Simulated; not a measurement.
All-electron atom: Pa III in [Rn] 5f2 6d1. Method: Dirac Kohn-Sham, PBE, spin-unpolarised, spherical densities, finite nucleus; open shells are shared between the two j in proportion to 2j + 1; Fermi nuclear charge, rms radius 5.6995 fm; computed with a radial shooting solver on a logarithmic mesh with Libxc functionals.

Normalised radial functions P(r) = r R(r) (large component), r in bohr:

r,6p1/2,5f5/2
0.001391,0.0134,0.0000
0.0019,0.0181,0.0000
0.002575,0.0246,0.0000
0.003517,0.0341,0.0000
0.004805,0.0473,0.0000
0.006564,0.0657,0.0000
0.008897,0.0893,0.0001
0.01215,0.1186,0.0002
0.0166,0.1487,0.0007
0.0225,0.1682,0.0020
0.03074,0.1582,0.0055
0.042,0.0935,0.0146
0.05692,-0.0308,0.0354
0.07776,-0.1783,0.0802
0.1062,-0.2308,0.1613
0.1451,-0.0740,0.2770
0.1967,0.2118,0.3828
0.2687,0.3195,0.3941
0.3671,0.0018,0.2146
0.4975,-0.4253,-0.1414
0.6797,-0.3840,-0.5541
0.9286,0.2343,-0.8155
1.258,0.8084,-0.8327
1.719,0.8742,-0.6685
2.349,0.5317,-0.4343
3.209,0.1909,-0.2261
4.349,0.0396,-0.0923
5.941,0.0037,-0.0249
8.117,0.0001,-0.0037

6p1/2: eigenvalue -41.301 eV, 4 radial nodes at r = 0.0533, 0.158, 0.368, 0.839 bohr, <r> = 1.69 bohr, 90 % of the charge inside 2.43 bohr. 5f5/2: eigenvalue -15.346 eV, 1 radial node at r = 0.446 bohr, <r> = 1.52 bohr, 90 % of the charge inside 2.49 bohr.

Time and hardware: the calculation behind this took 0.29 s of wall time on one thread (processor not recorded).
